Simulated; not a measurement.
Values are calculated unless marked as measured or tabulated.
Species: the thulium ion Tm2+. Configuration: [Xe] 4f13. Code: a radial shooting solver on a logarithmic mesh with Libxc functionals. Model: scalar-relativistic Kohn-Sham, SCAN, spin-polarised, spherical densities, finite nucleus; open shells are filled with parallel spins first (spin-orbit coupling, left out, can overturn this in heavy ions); meta-GGA in the generalised Kohn-Sham scheme; Fermi nuclear charge, rms radius 5.2256 fm.

Unscreened Slater integrals over Kohn-Sham orbitals (hartree). They are taken over the spin-up orbitals.

integral,value
"F0(4f,4f)",1.1947
"F2(4f,4f)",0.55210
"F4(4f,4f)",0.34351
"F6(4f,4f)",0.24635
"F0(4f,5p)",0.74181
"F2(4f,5p)",0.24991
"G2(4f,5p)",0.13515
"G4(4f,5p)",0.10225
"F0(4f,5s)",0.84781
"G3(4f,5s)",0.16010
"F0(5p,5p)",0.61772
"F2(5p,5p)",0.33084
"F0(5p,5s)",0.66714
"G1(5p,5s)",0.44099
"F0(5s,5s)",0.73397

Derived for the open shells (J is the average intra-shell exchange parameter used in DFT+U). 4f: F4/F2 = 0.622, F6/F2 = 0.446, J = (286 F2 + 195 F4 + 250 F6)/6435 = 0.04452 hartree.

Time and hardware: the run behind this needed 0.24 s (wall time) on one thread (processor not recorded).
